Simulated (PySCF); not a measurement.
Electron correlation in Sg⁸³⁺ (seaborgium, charge +83)

[Ar] 3d5, high-spin 6S determinant. Computed with PySCF 2.14 in an even-tempered Gaussian basis (16 s from 31 bohr⁻², ratio 2.5; 13 p from 40 bohr⁻², ratio 2.5; 7 d from 40 bohr⁻², ratio 2.5; 4 f from 150 bohr⁻², ratio 2.7; 3 g from 220 bohr⁻², ratio 2.7), with the spin-free X2C one-electron Hamiltonian (Gaussian nucleus). Frozen: [Ne]; 13 electrons correlated; the 22 highest virtual orbitals of each spin left out.

MP2 pair energies summed by pair of shells (mhartree):

```
 pair   energy  share (%)
3p-3d  -230.38       43.2
3p-3p  -129.79       24.3
3d-3d   -74.83       14.0
3s-3p   -52.56        9.9
3s-3d   -39.03        7.3
3s-3s    -6.71        1.3
```

Total MP2 correlation energy: -533.31 mhartree.

At this charge the one-electron X2C treatment keeps the bare 1/r₁₂, with no two-electron picture change or Breit term. The effect here is smaller than on the frozen 1s shell; and a scalar Hamiltonian misses the large spin-orbit splitting of the p shells, which matters for ns² → np² pairs.

Spin-orbit coupling is strong in this species, so the high-spin LS determinant is a model state.
